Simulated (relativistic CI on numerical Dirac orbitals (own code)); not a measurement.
**Calculated levels, Mt8+**

Computed by Dirac-Coulomb-Breit CI, KLI orbitals optimised for each configuration, a model potential for QED, unscaled Slater integrals (own radial code, finite nucleus).

CI space (outside the closed core [Xe] 4f14 5d10): 5f¹⁴6s²6p⁶6d, 5f¹⁴6s²6p⁶7s, 5f¹⁴6s²6p⁶6f, 5f¹⁴6s²6p⁶7p, 5f¹⁴6s²6p⁵6d², 5f¹⁴6s²6p⁶6g, 5f¹⁴6s²6p⁶7d, 5f¹⁴6s²6p⁶8s, 5f¹³6s²6p⁶6d², 5f¹⁴6s²6p⁶8p, 5f¹⁴6s²6p⁵6d6f, 5f¹⁴6s²6p⁶5g, 5f¹⁴6s²6p⁶7f, 5f¹³6s²6p⁶6d7s, 5f¹⁴6s²6p⁵6d7s, 5f¹³6s²6p⁶6d5g, 5f¹⁴6s²6p⁶9s, 5f¹⁴6s6p⁶6d², 5f¹⁴6s²6p⁵6d6g, 5f¹³6s²6p⁶6d7p, 5f¹⁴6s²6p⁵6d7p. Double excitations out of closed p, d and f shells are left out; levels of such configurations are missing from the list, as are those of other unlisted configurations, and high levels can miss mixing partners.

The lowest level is 5f¹⁴6s²6p⁶6d ²D3/2, with 100 % of that term; Hund's rules for 5f¹⁴6s²6p⁶6d give ²D with J = 3/2, in agreement.

```
No.   Configuration  Term     J  E (cm⁻¹)    %  Landé g          jj configuration (%)
  1    5f¹⁴6s²6p⁶6d    ²D   3/2         0  100    0.798                   6d3/2 (100)
  2    5f¹⁴6s²6p⁶6d    ²D   5/2     27680  100    1.200                   6d5/2 (100)
  3    5f¹⁴6s²6p⁶7s    ²S   1/2    102341   99    2.001                       7s (99)
  4    5f¹⁴6s²6p⁶7p   ²P°   1/2    197926   98    0.665                    7p1/2 (98)
  5    5f¹⁴6s²6p⁶7p   ²P°   3/2    276584   99    1.333                    7p3/2 (99)
  6   5f¹⁴6s²6p⁵6d²   ⁴D°   1/2    333654   90    0.086          6p3/2^3 6d3/2^2 (83)
  7   5f¹⁴6s²6p⁵6d²   ⁴D°   3/2    334501   54    1.030          6p3/2^3 6d3/2^2 (92)
  8   5f¹⁴6s²6p⁵6d²   ⁴F°   5/2    342229   33    1.032          6p3/2^3 6d3/2^2 (76)
  9    5f¹⁴6s²6p⁶6f   ²F°   5/2    347174   69    0.918                    6f5/2 (69)
 10   5f¹⁴6s²6p⁵6d²   ²F°   7/2    348305   24    1.070          6p3/2^3 6d3/2^2 (71)
 11    5f¹⁴6s²6p⁶6f   ²F°   7/2    353127   57    1.108                    6f7/2 (57)
 12   5f¹⁴6s²6p⁵6d²   ⁴D°   5/2    357932   35    1.304      6p3/2^3 6d3/2 6d5/2 (80)
 13   5f¹⁴6s²6p⁵6d²   ⁴P°   3/2    363672   36    1.455          6p3/2^3 6d3/2^2 (78)
 14   5f¹⁴6s²6p⁵6d²   ⁴G°   9/2    365861   69    1.189      6p3/2^3 6d3/2 6d5/2 (97)
 15   5f¹⁴6s²6p⁵6d²   ⁴D°   7/2    366299   48    1.290      6p3/2^3 6d3/2 6d5/2 (68)
 16   5f¹⁴6s²6p⁵6d²   ²D°   3/2    370094   43    1.040      6p3/2^3 6d3/2 6d5/2 (81)
 17   5f¹⁴6s²6p⁵6d²   ²F°   5/2    370827   39    1.170      6p3/2^3 6d3/2 6d5/2 (92)
 18   5f¹⁴6s²6p⁵6d²   ⁴G°  11/2    373924   61    1.202      6p3/2^3 6d3/2 6d5/2 (81)
 19   5f¹⁴6s²6p⁵6d²   ²G°   7/2    378610   40    1.081      6p3/2^3 6d3/2 6d5/2 (91)
 20   5f¹⁴6s²6p⁵6d²   ⁴P°   1/2    381838   30    1.578      6p3/2^3 6d3/2 6d5/2 (93)
 21   5f¹⁴6s²6p⁵6d²   ²F°   7/2    387250   36    1.181      6p3/2^3 6d3/2 6d5/2 (91)
 22   5f¹⁴6s²6p⁵6d²   ²D°   5/2    388068   41    1.215      6p3/2^3 6d3/2 6d5/2 (72)
 23   5f¹⁴6s²6p⁵6d²   ²D°   3/2    392446   36    1.284      6p3/2^3 6d3/2 6d5/2 (89)
 24   5f¹⁴6s²6p⁵6d²   ²G°   9/2    392892   48    1.190      6p3/2^3 6d3/2 6d5/2 (71)
 25   5f¹⁴6s²6p⁵6d²   ²H°  11/2    396636   60    1.161          6p3/2^3 6d5/2^2 (81)
 26   5f¹⁴6s²6p⁵6d²   ²D°   5/2    400073   50    1.223          6p3/2^3 6d5/2^2 (72)
 27    5f¹⁴6s²6p⁶7d    ²D   3/2    402951   99    0.799                    7d3/2 (99)
 28   5f¹⁴6s²6p⁵6d²   ²F°   7/2    408901   49    1.226          6p3/2^3 6d5/2^2 (85)
 29   5f¹⁴6s²6p⁵6d²   ²G°   9/2    409172   59    1.105          6p3/2^3 6d5/2^2 (68)
 30   5f¹⁴6s²6p⁵6d²   ²P°   1/2    411425   56    1.241          6p3/2^3 6d5/2^2 (85)
 31   5f¹⁴6s²6p⁵6d²   ²D°   3/2    412543   43    0.857      6p3/2^3 6d3/2 6d5/2 (71)
 32    5f¹⁴6s²6p⁶7d    ²D   5/2    413701   99    1.200                    7d5/2 (99)
 33   5f¹⁴6s²6p⁵6d²   ²F°   5/2    420397   54    0.863      6p3/2^3 6d3/2 6d5/2 (56)
 34   5f¹³6s²6p⁶6d²   ⁴F°   7/2    422263   32    1.129          5f7/2^7 6d3/2^2 (94)
 35   5f¹³6s²6p⁶6d²   ⁴D°   5/2    423770   34    1.203          5f7/2^7 6d3/2^2 (87)
 36   5f¹³6s²6p⁶6d²   ⁴P°   3/2    426731   32    1.441          5f7/2^7 6d3/2^2 (85)
 37   5f¹³6s²6p⁶6d²   ²I°  11/2    427333   41    0.989          5f7/2^7 6d3/2^2 (95)
 38   5f¹⁴6s²6p⁵6d²   ²P°   1/2    428274   44    0.836      6p3/2^3 6d3/2 6d5/2 (49)
 39   5f¹³6s²6p⁶6d²   ⁴H°   9/2    428587   28    1.025          5f7/2^7 6d3/2^2 (97)
 40    5f¹⁴6s²6p⁶8s    ²S   1/2    429988  100    2.001                      8s (100)
 41   5f¹⁴6s²6p⁵6d²   ²F°   7/2    437201   34    1.134          6p3/2^3 6d5/2^2 (67)
 42   5f¹⁴6s²6p⁵6d²   ²P°   3/2    437427   50    1.280          6p3/2^3 6d5/2^2 (79)
 43  5f¹⁴6s²6p⁵6d7s   ⁴P°   1/2    439339   81    2.281         6p3/2^3 6d3/2 7s (84)
 44  5f¹⁴6s²6p⁵6d7s   ⁴P°   3/2    445781   38    1.462         6p3/2^3 6d3/2 7s (48)
 45   5f¹⁴6s²6p⁵6d²   ²D°   5/2    446590   41    1.192          6p3/2^3 6d5/2^2 (59)
 46   5f¹³6s²6p⁶6d²   ⁴F°   9/2    447443   71    1.278      5f7/2^7 6d3/2 6d5/2 (91)
 47   5f¹³6s²6p⁶6d²   ⁴F°   7/2    449634   23    1.058          5f7/2^7 6d3/2^2 (48)
 48   5f¹³6s²6p⁶6d²   ⁴D°   7/2    450639   32    1.197      5f7/2^7 6d3/2 6d5/2 (65)
 49   5f¹³6s²6p⁶6d²   ⁴I°  13/2    450973   65    1.115     5f7/2^7 6d3/2 6d5/2 (100)
 50   5f¹³6s²6p⁶6d²   ⁴P°   1/2    451071   33    1.321      5f7/2^7 6d3/2 6d5/2 (91)
 51  5f¹⁴6s²6p⁵6d7s   ⁴P°   3/2    452139   23    1.333      5f7/2^7 6d3/2 6d5/2 (56)
 52   5f¹³6s²6p⁶6d²   ⁴P°   5/2    453275   33    1.198      5f7/2^7 6d3/2 6d5/2 (79)
 53   5f¹³6s²6p⁶6d²   ⁴H°  11/2    453809   53    1.131      5f7/2^7 6d3/2 6d5/2 (99)
 54   5f¹⁴6s²6p⁵6d²   ²P°   3/2    456186   26    1.366          6p3/2^3 6d5/2^2 (39)
 55   5f¹³6s²6p⁶6d²   ²K°  15/2    458299   61    1.117      5f7/2^7 6d3/2 6d5/2 (96)
 56   5f¹³6s²6p⁶6d²   ²H°   9/2    458444   22    1.044      5f7/2^7 6d3/2 6d5/2 (88)
 57  5f¹⁴6s²6p⁵6d7s   ⁴F°   5/2    458783   27    1.138         6p3/2^3 6d3/2 7s (75)
 58   5f¹³6s²6p⁶6d²   ²F°   7/2    458834   32    1.101      5f7/2^7 6d3/2 6d5/2 (65)
 59   5f¹³6s²6p⁶6d²   ²P°   1/2    459174   27    0.750  5f5/2^5 5f7/2^8 6d3/2^2 (44)
 60   5f¹³6s²6p⁶6d²   ²D°   5/2    460269   48    1.042      5f7/2^7 6d3/2 6d5/2 (56)
 61  5f¹⁴6s²6p⁵6d7s   ⁴F°   7/2    461279   50    1.201         6p3/2^3 6d3/2 7s (76)
 62  5f¹⁴6s²6p⁵6d7s   ²P°   1/2    461392   35    0.620         6p3/2^3 6d3/2 7s (44)
 63   5f¹³6s²6p⁶6d²   ²P°   3/2    461598   38    0.938  5f5/2^5 5f7/2^8 6d3/2^2 (47)
 64   5f¹³6s²6p⁶6d²   ⁴G°  11/2    462021   41    1.136      5f7/2^7 6d3/2 6d5/2 (92)
 65   5f¹³6s²6p⁶6d²   ²F°   5/2    463766   37    0.964      5f7/2^7 6d3/2 6d5/2 (67)
 66   5f¹³6s²6p⁶6d²   ⁴I°   9/2    465337   53    0.823  5f5/2^5 5f7/2^8 6d3/2^2 (85)
 67   5f¹³6s²6p⁶6d²   ⁴H°   7/2    465848   43    0.854  5f5/2^5 5f7/2^8 6d3/2^2 (90)
 68  5f¹⁴6s²6p⁵6d7s   ²F°   5/2    466937   25    1.164         6p3/2^3 6d3/2 7s (63)
 69  5f¹⁴6s²6p⁵6d7s   ²D°   3/2    467221   44    0.878         6p3/2^3 6d3/2 7s (79)
 70   5f¹³6s²6p⁶6d²   ⁴H°  13/2    467901   53    1.150      5f7/2^7 6d3/2 6d5/2 (77)
```

Energies count from the lowest computed level; ° marks odd parity. Filled j subshells are mostly left out of the jj labels.

The mean weight of the leading LS term, summed over parents, in these 70 levels is 50 %, and that of the leading jj configuration (from the same eigenvectors) 79 %, so jj coupling describes them better and the LS labels are nominal.

At this charge configurations can still be misplaced by up to about 7 % of their energy. Levels and lines within the n = 5 or 6 shells can be off by up to 10 % or somewhat more, and those that change n by about 2 %, since core polarisation is missing. Levels that differ in their count of f electrons can be misplaced by several ten thousand cm⁻¹, since the correlation energy of f electrons is missing or only estimated; rates across such gaps can be off by orders of magnitude.

LS names give the leading component of a level, which can be under half, so a name can repeat, a term be missing and a line seem to break the LS rules.

Timing: the run behind this needed 4.7 s on one thread of AMD EPYC 7R43 (Zen 3). The host was shared, so the time is rough.
